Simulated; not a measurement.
F VII, configuration 1s1.75 2s1 3d0.25 (fractional occupations, a model configuration).

Method: scalar-relativistic Kohn-Sham, PBE, spin-polarised, spherical densities, point nucleus; open shells are filled with parallel spins first; computed with a radial shooting solver on a logarithmic mesh with Libxc functionals.

Energy parts (eV):
part                     energy
total                 -2039.783
kinetic                2042.533
electron-nucleus      -4271.096
Hartree                 336.346
exchange-correlation   -147.567

Orbitals (lengths in bohr, moments of r in powers of bohr; r(90%) holds 90 % of the orbital's charge):
orbital  occ.  eigenvalue (eV)  r(90%)
1s up       1        -888.1454   0.309
1s down  0.75        -878.9383   0.310
2s up       1        -180.2855    1.16
2p up       0        -166.8229    1.08
3s up       0         -71.5854    2.63
3d up    0.25         -65.4041    2.29

The highest occupied level is 3d up at -65.404 eV. The configuration is held as typed, so some empty levels lie below it. Spin moment in Bohr magnetons: 1.5. Summed over all electrons, <r^2> = 1.398 bohr^2, which gives a Langevin (diamagnetic) susceptibility term of -1.11 x 10^-6 cm^3/mol. The density falls to 0.001 e/bohr^3 at r = 2.25 bohr.

Run time: the calculation behind this needed 0.11 s of wall time on one thread (processor not recorded).
